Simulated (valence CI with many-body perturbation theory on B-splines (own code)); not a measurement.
**Forbidden lines of Bh24+**

Method: relativistic CI+MBPT: five valence electrons over a frozen Dirac-Fock core [Xe] 4f14 5d10, a basis of 7 s, 7 p, 7 d, 7 f, 4 g, 2 h functions for each j, with the one-electron correlation potential Σ1, the two-electron term Σ2, the three-electron term Σ3, Breit, model QED; selected CI, second order for the rest, scaled by the run's own slope (own B-spline code, finite nucleus).

No measured levels were compared; by estimate terms of the open shell hold to a few per cent of their energy, and close levels can change places; configurations with another count of f electrons can be misplaced by thousands of cm⁻¹. Among the levels kept, up to 1000 cm⁻¹ of a level comes from second order outside the variational space, and about a tenth of that is noise between levels of different J, which matters for small intervals. The start configuration was taken from a lighter ion of the sequence.

Lines 51 to 100 of 120 in falling wavelength, among levels below 245700 cm⁻¹, chosen from the decays that carry over 1 % of a level's rate. Wavelengths and rates use the calculated energies, so an error of 2000 cm⁻¹ moves a line at 2361 Å by 4.7 % and its rate by three times that or more. Weak lines are less certain than strong ones. Lines between different terms over intervals too small for the method are left out, as are lines whose strength nearly cancels.

Levels are named by their leading jj configuration (3d3/2^4 stands for four electrons in 3d with j = 3/2), which in mixed levels can hold well under half, so a name can repeat and another be missing. Letters in brackets count levels of one name in rising energy.

| λ vac (Å) | Upper | Lower | Type | A (s⁻¹) | Branch % |
| --- | --- | --- | --- | --- | --- |
| 2361 | (5f5/2 5f7/2^2 6s^2) J=11/2 [b] | (5f5/2^2 5f7/2 6s^2) J=11/2 [b] | M1 | 9.00e+02 | 60.8 |
| 2336 | (5f5/2^3 5f7/2 6s) J=9/2 [a] | (5f5/2^4 6s) J=7/2 | M1 | 1.30e+03 | 2.3 |
| 2329 | (5f5/2 5f7/2^2 6s^2) J=1/2 | (5f5/2^2 5f7/2 6s^2) J=3/2 [b] | M1 | 1.28e+03 | 40.8 |
| 2325 | (5f5/2 5f7/2^2 6s^2) J=1/2 | (5f5/2^2 5f7/2 6s^2) J=1/2 | M1 | 1.71e+02 | 5.4 |
| 2322 | (5f5/2^2 5f7/2 6s^2) J=5/2 [b] | (5f5/2^3 6s^2) J=5/2 | M1 | 6.89e+02 | 52.0 |
| 2319 | (5f5/2^2 5f7/2 6s^2) J=3/2 [b] | (5f5/2^3 6s^2) J=5/2 | M1 | 4.13e+02 | 77.5 |
| 2314 | (5f5/2 5f7/2^2 6s^2) J=7/2 [a] | (5f5/2^2 5f7/2 6s^2) J=7/2 [a] | M1 | 5.76e+02 | 20.9 |
| 2291 | (5f5/2 5f7/2^2 6s^2) J=9/2 [c] | (5f5/2 5f7/2^2 6s^2) J=9/2 [a] | M1 | 3.29e+02 | 11.1 |
| 2195 | (5f5/2 5f7/2^2 6s^2) J=7/2 [a] | (5f5/2^2 5f7/2 6s^2) J=5/2 [a] | M1 | 1.87e+03 | 67.7 |
| 2180 | (5f5/2^2 5f7/2 6s^2) J=7/2 [c] | (5f5/2^2 5f7/2 6s^2) J=7/2 [b] | M1 | 1.26e+02 | 8.9 |
| 2178 | (5f5/2 5f7/2^2 6s^2) J=5/2 [a] | (5f5/2^2 5f7/2 6s^2) J=7/2 [b] | M1 | 2.67e+02 | 13.5 |
| 2170 | (5f5/2 5f7/2^2 6s^2) J=13/2 [b] | (5f5/2^2 5f7/2 6s^2) J=11/2 [b] | M1 | 4.03e+02 | 36.4 |
| 2162 | (5f5/2 5f7/2^2 6s^2) J=15/2 | (5f5/2^2 5f7/2 6s^2) J=13/2 | M1 | 9.57e+02 | 59.9 |
| 2143 | (5f5/2^2 5f7/2 6s^2) J=9/2 [b] | (5f5/2^2 5f7/2 6s^2) J=11/2 [a] | M1 | 1.39e+01 | 5.5 |
| 2104 | (5f5/2^3 5f7/2 6s) J=9/2 [b] | (5f5/2^4 6s) J=9/2 | M1 | 1.01e+03 | 5.3 |
| 2093 | (5f5/2 5f7/2^2 6s^2) J=9/2 [b] | (5f5/2^2 5f7/2 6s^2) J=7/2 [b] | M1 | 1.59e+03 | 68.3 |
| 2069 | (5f5/2 5f7/2^2 6s^2) J=11/2 [a] | (5f5/2^2 5f7/2 6s^2) J=13/2 | M1 | 1.58e+02 | 8.6 |
| 2037 | (5f5/2 5f7/2^2 6s^2) J=3/2 [a] | (5f5/2^2 5f7/2 6s^2) J=3/2 [a] | M1 | 2.27e+03 | 73.0 |
| 2027 | (5f5/2 5f7/2^2 6s^2) J=3/2 [a] | (5f5/2^2 5f7/2 6s^2) J=5/2 [a] | M1 | 3.51e+02 | 11.3 |
| 2013 | (5f5/2 5f7/2^2 6s^2) J=3/2 [b] | (5f5/2^2 5f7/2 6s^2) J=3/2 [b] | M1 | 8.42e+02 | 19.0 |
| 2011 | (5f5/2 5f7/2^2 6s^2) J=3/2 [b] | (5f5/2^2 5f7/2 6s^2) J=5/2 [b] | M1 | 4.01e+02 | 9.0 |
| 2010 | (5f5/2 5f7/2^2 6s^2) J=3/2 [b] | (5f5/2^2 5f7/2 6s^2) J=1/2 | M1 | 1.50e+03 | 33.9 |
| 1999 | (5f5/2 5f7/2^2 6s^2) J=9/2 [a] | (5f5/2^2 5f7/2 6s^2) J=9/2 [a] | M1 | 1.88e+03 | 58.0 |
| 1990 | (5f5/2^3 5f7/2 6s) J=7/2 [a] | (5f5/2^4 6s) J=7/2 | M1 | 1.22e+03 | 2.9 |
| 1979 | (5f5/2^3 5f7/2 6s) J=11/2 [b] | (5f5/2^4 6s) J=9/2 | M1 | 4.08e+02 | 1.9 |
| 1903 | (5f5/2 5f7/2^2 6s^2) J=13/2 [a] | (5f5/2^2 5f7/2 6s^2) J=11/2 [a] | M1 | 3.18e+03 | 91.9 |
| 1899 | (5f5/2 5f7/2^2 6s^2) J=7/2 [a] | (5f5/2^2 5f7/2 6s^2) J=9/2 [a] | M1 | 3.46e+01 | 1.3 |
| 1859 | (5f5/2^2 5f7/2 6s^2) J=9/2 [a] | (5f5/2^3 6s^2) J=9/2 | M1 | 1.40e+03 | 98.7 |
| 1836 | (5f5/2^2 5f7/2 6s^2) J=7/2 [c] | (5f5/2^2 5f7/2 6s^2) J=7/2 [a] | M1 | 3.36e+01 | 2.4 |
| 1835 | (5f5/2 5f7/2^2 6s^2) J=5/2 [a] | (5f5/2^2 5f7/2 6s^2) J=7/2 [a] | M1 | 5.55e+02 | 28.0 |
| 1825 | (5f5/2 5f7/2^2 6s^2) J=11/2 [a] | (5f5/2^2 5f7/2 6s^2) J=9/2 [a] | M1 | 1.13e+03 | 61.7 |
| 1823 | (5f5/2 5f7/2^2 6s^2) J=5/2 [b] | (5f5/2^2 5f7/2 6s^2) J=3/2 [b] | M1 | 8.09e+02 | 14.3 |
| 1821 | (5f5/2 5f7/2^2 6s^2) J=13/2 [b] | (5f5/2^2 5f7/2 6s^2) J=15/2 | M1 | 1.70e+02 | 15.4 |
| 1821 | (5f5/2 5f7/2^2 6s^2) J=5/2 [b] | (5f5/2^2 5f7/2 6s^2) J=5/2 [b] | M1 | 1.68e+03 | 29.8 |
| 1774 | (5f5/2 5f7/2^2 6s^2) J=9/2 [b] | (5f5/2^2 5f7/2 6s^2) J=7/2 [a] | M1 | 1.37e+02 | 5.9 |
| 1766 | (5f5/2 5f7/2^2 6s^2) J=5/2 [a] | (5f5/2^2 5f7/2 6s^2) J=3/2 [a] | M1 | 6.09e+02 | 30.7 |
| 1759 | (5f5/2 5f7/2^2 6s^2) J=5/2 [a] | (5f5/2^2 5f7/2 6s^2) J=5/2 [a] | M1 | 2.27e+02 | 11.4 |
| 1736 | (5f5/2^2 5f7/2 6s^2) J=1/2 | (5f5/2^3 6s^2) J=3/2 | M1 | 1.08e+03 | 96.3 |
| 1735 | (5f5/2^2 5f7/2 6s^2) J=5/2 [b] | (5f5/2^3 6s^2) J=3/2 | M1 | 6.07e+02 | 45.9 |
| 1734 | (5f5/2^2 5f7/2 6s^2) J=3/2 [b] | (5f5/2^3 6s^2) J=3/2 | M1 | 3.64e+01 | 6.8 |
| 1728 | (5f5/2^3 5f7/2 6s) J=7/2 [c] | (5f5/2^4 6s) J=9/2 | M1 | 7.96e+02 | 1.1 |
| 1715 | (5f5/2 5f7/2^2 6s^2) J=17/2 | (5f5/2^2 5f7/2 6s^2) J=15/2 | M1 | 8.80e+02 | 91.0 |
| 1682 | (5f5/2^3 5f7/2 6s) J=9/2 [b] | (5f5/2^4 6s) J=7/2 | M1 | 4.24e+02 | 2.2 |
| 1652 | (5f5/2 5f7/2^2 6s^2) J=9/2 [c] | (5f5/2^2 5f7/2 6s^2) J=9/2 [b] | M1 | 4.20e+02 | 14.1 |
| 1613 | (5f5/2 5f7/2^2 6s^2) J=1/2 | (5f5/2^2 5f7/2 6s^2) J=3/2 [a] | M1 | 1.91e+02 | 6.1 |
| 1582 | (5f5/2 5f7/2^2 6s^2) J=5/2 [b] | (5f5/2^2 5f7/2 6s^2) J=7/2 [b] | M1 | 7.61e+02 | 13.5 |
| 1581 | (5f5/2^2 5f7/2 6s^2) J=7/2 [a] | (5f5/2^3 6s^2) J=9/2 | M1 | 3.13e+02 | 91.9 |
| 1578 | (5f5/2 5f7/2^2 6s^2) J=11/2 [b] | (5f5/2^2 5f7/2 6s^2) J=13/2 | M1 | 1.61e+02 | 10.9 |
| 1574 | (5f5/2 5f7/2^2 6s^2) J=9/2 [a] | (5f5/2^2 5f7/2 6s^2) J=11/2 [a] | M1 | 3.95e+02 | 12.2 |
| 1511 | (5f5/2 5f7/2^2 6s^2) J=9/2 [c] | (5f5/2^2 5f7/2 6s^2) J=11/2 [b] | M1 | 5.15e+02 | 17.3 |

The calculation behind this needed 31 min on one thread of Intel Xeon at 2.3 GHz. The host was shared, so the time is rough.
